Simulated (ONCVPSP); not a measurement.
## How hard is this francium ONCV potential?

* Element: francium
* Generator: ONCVPSP 4.0.1
* Type: optimised norm-conserving Vanderbilt (ONCV)
* Functional: PBE
* Relativity: scalar-relativistic
* Frozen core: [Xe] 4f14 5d10
* Valence charge: 9
* Reference configuration: 6s2 6p6 7s0.5 (charge +0.5)
* Partial waves: 6s+7s: rc 2.70 bohr, ncon 4, nbas 8, qcut 5.8 1/bohr, 2 projectors; 6p: rc 2.95 bohr, ncon 4, nbas 8, qcut 4.4 1/bohr, 1 projector; d scattering state at 0.06 Ha: rc 2.35 bohr, ncon 4, nbas 8, qcut 4.5 1/bohr, 1 projector
* Local potential: polynomial inside 2.25 bohr (lpopt 5, dvloc0 4.5 Ha)
* Core correction: polynomial model core, fcfact 0.35

**Question.** For each optimised wave give the share of its norm inside rc, the residual kinetic energy above qcut (Ha) and the cutoffs (Ha) for errors of 10, 1, 0.1 and 0.01 mHa per electron.

**Answer.**

```
         wave  norm inside rc  residual KE  10 mHa  1 mHa  0.1 mHa  0.01 mHa
           6s           0.935      1.2e-08     6.7    9.0     11.0      12.7
           7s           0.057      3.3e-09     4.8    7.8     10.3      12.2
           6p           0.833      1.3e-06     2.3    5.3      7.3       8.8
d projector 1           0.241      9.4e-05     2.1    2.9      9.8      40.9
```

The occupied waves need 9.0 Ha and 11 Ha for 1 and 0.1 mHa. Note: ghosts flagged at negative energy: s at -196.4 eV, d at -89.6 eV; no localised positive-energy state flagged. A true bound ghost makes a file unfit for plane-wave use.

Time and hardware: the ONCVPSP run behind this took 6.5 s (wall time) on one thread (processor not recorded).
